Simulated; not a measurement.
`C=[N][AlH][SiH2]Br` + `C=N` → `C=N[SiH2]Br` + `C=[N][AlH2]` at 600 K and 1 bar (cleavage of the Si–Al bond).

Computed with an electronic-structure code on PBE0-D4/def2-TZVP structures; ΔE is electronic, products minus reactants. CBS: MP2 limit from def2 TZ/QZ plus the TZ coupled-cluster correction, frozen cores. This one scheme is used for every species. For Br outer-core shells are correlated without core-valence functions, which leaves a few kJ/mol of doubt a bond. Scalar relativity is left out up to krypton. One conformer a species, not always the lowest.

| species | CCSD(T)/CBS energy (Eh) | H − E (kJ/mol) | S (J/(mol·K)) |
| --- | --- | --- | --- |
| `C=[N][AlH][SiH2]Br` | -3200.20880 | 214.4 | 500.2 |
| `C=N` | -94.52360 | 129.6 | 259.4 |
| `C=N[SiH2]Br` | -2957.59030 | 177.7 | 399.6 |
| `C=[N][AlH2]` | -337.15304 | 155.6 | 339.9 |

H − E and S are ideal-gas, rigid-rotor, harmonic terms from PBE0-D4/def2-TZVP, for one conformer and one mirror image of each species. 1 Eh = 2625.50 kJ/mol, R = 8.31446 J/(mol·K).

Task: By hand: ΔE, ΔH, ΔS and ΔG.

Result: ΔE = (-2957.59030) + (-337.15304) − (-3200.20880) − (-94.52360) = -0.01094 Eh = -28.7 kJ/mol. Δ(H − E) = 177.7 + 155.6 − 214.4 − 129.6 = -10.7, so ΔH = -39.4 kJ/mol. ΔS = 399.6 + 339.9 − 500.2 − 259.4 = -20.1 J/(mol·K). ΔG = -39.4 − 600 × (-20.1)/1000 = -27.3 kJ/mol.

Task: By hand: the equilibrium constant, and the temperature at which ΔG would vanish if ΔH and ΔS stayed fixed.

Result: log₁₀ K = −ΔG/(RT ln 10) = 2.4. ΔG = 0 at ΔH/ΔS = 1960 K.

ΔH outweighs TΔS. A doubt of 5 kJ/mol in ΔE shifts log₁₀ K by 0.4 here. Other conformers and mirror images would add mixing entropy, several J/(mol·K) or more a flexible species. Modes under 60 cm⁻¹, often nearly free rotors, make the harmonic entropy too high. These are equilibria of isolated gas molecules and say nothing of rates. Largest T1 diagnostic: 0.015 (customary marks: 0.02 for closed shells, 0.045 for open ones).

Wall-clock times of runs on species here (5 to 10 atoms): PBE0-D4/def2-TZVP relaxation (4 runs), 8.5 to 79 s each; PBE0-D4/def2-TZVP vibrational analysis (4 runs), 11 s to 3.6 min each. They ran on 2 to 4 threads of Arm Neoverse V1 or Arm Neoverse V2 (where recorded). Some hosts were shared with other jobs. The program was a development build.
